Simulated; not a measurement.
Problem. These are the eigenvalues of the occupied orbitals of an atom or ion with whole-number occupations (eV). All-electron calculation, scalar-relativistic Kohn-Sham, BLYP, spin-polarised, spherical densities, finite nucleus; Fermi nuclear charge, rms radius of each element as measured or else 0.836 A^(1/3) + 0.57 fm. Program: a radial shooting solver on a logarithmic mesh with Libxc functionals.

| orbital | eigenvalue |
|---|---|
| 1s up | -138596.4 |
| 1s down | -138575.9 |
| 2s up | -33655.39 |
| 2s down | -33621.57 |
| 2p up | -29263.78 |
| 2p down | -29225.91 |

Which element is it, and in what charge state? The configuration may be excited. Open shells, if any, are filled with parallel spins first.

Solution. Z = 96, curium, charge +87: Cm87+ in [He] 2s2 2p5. The list shows which subshells hold electrons but not how many an open one holds; the 1s level, -5093.3 hartree, gives Z - s = 100.9 by -(Z - s)^2/2, which with screening and relativity narrows Z to a few neighbours, and the depths of the outer levels then fix element, charge and occupations together.

The calculation behind this took 0.09 s of wall time on one thread (processor not recorded).
